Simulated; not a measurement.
The tellurium ion Te42+, configuration [He] 2s1 2p6 3p1 (not the ground configuration).

Calculated with a radial shooting solver on a logarithmic mesh with Libxc functionals: scalar-relativistic Kohn-Sham, LDA (Slater exchange, Perdew-Wang correlation), spin-polarised, spherical densities, point nucleus; open shells are filled with parallel spins first (spin-orbit coupling, left out, can overturn this in heavy ions).

Energy parts (Ry):
total: -9914.78351
kinetic: 10491.20859
electron-nucleus: -21231.50391
Hartree: 983.29200
exchange-correlation: -157.78018

Orbitals (lengths in bohr, moments of r in powers of bohr; r(max) is where P^2 peaks):
1s up: occ. 1; eigenvalue (Ry) -2538.998; r(max) 0.01794
1s down: occ. 1; eigenvalue (Ry) -2537.878; r(max) 0.01794
2s up: occ. 1; eigenvalue (Ry) -555.7985; r(max) 0.1002
2s down: occ. 0; eigenvalue (Ry) -554.3045; r(max) 0.1002
2p up: occ. 3; eigenvalue (Ry) -522.6244; r(max) 0.07995
2p down: occ. 3; eigenvalue (Ry) -521.2402; r(max) 0.07992
3p up: occ. 1; eigenvalue (Ry) -219.1680; r(max) 0.2544
3p down: occ. 0; eigenvalue (Ry) -217.4069; r(max) 0.2542

The highest occupied level is 3p up at -2981.9 eV. The configuration is held as typed, so some empty levels lie below it. The density falls to 0.001 e/bohr^3 at r = 0.70 bohr. Summed over all electrons, <r^2> = 0.1768 bohr^2, which gives a Langevin (diamagnetic) susceptibility term of -0.14 x 10^-6 cm^3/mol.

The run behind this took 0.08 s on one thread (processor not recorded).
